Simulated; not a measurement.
Problem. Fm, configuration [Rn] 5f12 7p2 (not the ground configuration). Method: Dirac Kohn-Sham, PBEsol, spin-unpolarised, spherical densities, point nucleus; open shells are shared between the two j in proportion to 2j + 1; computed with a radial shooting solver on a logarithmic mesh with Libxc functionals. Some entries of the table are withheld. Estimate them.

orbital      occ.  eigenvalue (hartree)  r(max) (bohr)  <r^2> (bohr^2)
1s1/2           2             -5237.746       0.006888       0.0002040
2s1/2           2             -1010.633        0.04244        0.002965
2p1/2           2             -976.4834        0.02951        0.002004
2p3/2           4             -761.3749        0.03956        0.003161
3s1/2           2             -261.6944            (1)         0.01929
3p1/2           2             -246.2874         0.1110         0.01718
3p3/2           4             -195.6381         0.1308         0.02322
3d3/2           4             -172.2987        0.09983         0.01723
3d5/2           6             -162.5850         0.1049         0.01880
4s1/2           2             -69.81310         0.2673         0.08796
4p1/2           2                   (2)         0.2626             (3)
4p3/2           4                   (4)         0.3000             (5)
4d3/2           4             -38.04786         0.2865          0.1096
4d5/2           6             -35.61143         0.2968          0.1174
4f5/2           6             -21.20416         0.2475          0.1062
4f7/2           8             -20.52741         0.2519          0.1098
5s1/2           2             -16.10651         0.5435          0.3593
5p1/2           2             -13.19499         0.5548          0.3834
5p3/2           4              -9.62595         0.6292          0.4981
5d3/2           4              -5.43155         0.6659          0.6026
5d5/2           6              -4.90541         0.6892          0.6501
6s1/2           2              -2.32866          1.141           1.759
6p1/2           2              -1.46991          1.238             (6)
6p3/2           4              -0.92839          1.461             (7)
5f5/2     5.14286              -0.34733         0.8182           1.493
5f7/2     6.85714              -0.27517         0.8361           1.638
7p1/2    0.666667              -0.10562          4.059           26.41
7p3/2     1.33333              -0.07553          4.898           36.73

Solution. 
(1) 3s1/2 r(max) (bohr): 0.1205
(2) 4p1/2 eigenvalue (hartree): -62.73008
(3) 4p1/2 <r^2> (bohr^2): 0.08689
(4) 4p3/2 eigenvalue (hartree): -48.97677
(5) 4p3/2 <r^2> (bohr^2): 0.1126
(6) 6p1/2 <r^2> (bohr^2): 2.209
(7) 6p3/2 <r^2> (bohr^2): 3.203

Cost: the run behind this needed 0.22 s of wall time on one thread (processor not recorded).
